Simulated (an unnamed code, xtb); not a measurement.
Relaxing a trial structure of C2HFIn

The starting geometry of this gas-phase doublet was built from a drawn formula by distance geometry and a force field; its bonds are those of `[H]/[C]=[C](\F)[In]`.

```yaml
atoms:
  - { symbol: C, position_ang: [-2.3479, -1.2866, 0.4791] }
  - { symbol: C, position_ang: [-1.4488, -0.5722, 1.1005] }
  - { symbol: F, position_ang: [-0.1456, -0.9812, 1.2600] }
  - { symbol: In, position_ang: [-1.7926, 1.4956, 2.0994] }
  - { symbol: H, position_ang: [-2.0328, -2.3003, 0.0378] }
```

Problem. Predict what it relaxes into with r2SCAN-D4/def2-SVP.

Solution. A new bond forms, giving a structure given below by its coordinates. Distances that change by over a tenth: C2–In4 (2.32 → 2.64 Å). Contacts that close: C1–In4 (3.27 → 2.32 Å).

The energy falls by 0.65 eV over 19 steps:

| step | E − E(last) (eV) |
| --- | --- |
| 1 | 0.652 |
| 3 | 0.328 |
| 5 | 0.236 |
| 7 | 0.127 |
| 9 | 0.037 |
| 11 | 0.013 |
| 13 | 0.003 |
| 15 | 0.001 |
| 17 | 0.000 |
| 19 | 0.000 |

Final geometry (Å):

```json
{"atom": "C", "x (Å)": "-2.0640", "y (Å)": "-0.9377", "z (Å)": "0.7453"}
{"atom": "C", "x (Å)": "-0.8574", "y (Å)": "-0.7506", "z (Å)": "1.1774"}
{"atom": "F", "x (Å)": "0.3377", "y (Å)": "-1.3077", "z (Å)": "1.2185"}
{"atom": "In", "x (Å)": "-2.6585", "y (Å)": "1.1145", "z (Å)": "1.6483"}
{"atom": "H", "x (Å)": "-2.5255", "y (Å)": "-1.7632", "z (Å)": "0.1873"}
```

From the same start GFN2-xTB ends elsewhere, at `C#[C][In][F]`.

The end wasn't checked by frequencies. Open shells are spin-unrestricted. Atoms past krypton carry core potentials, without spin–orbit terms. Run with the unnamed code, 3.3 min on 1 thread of Arm Neoverse V1 (shared host).
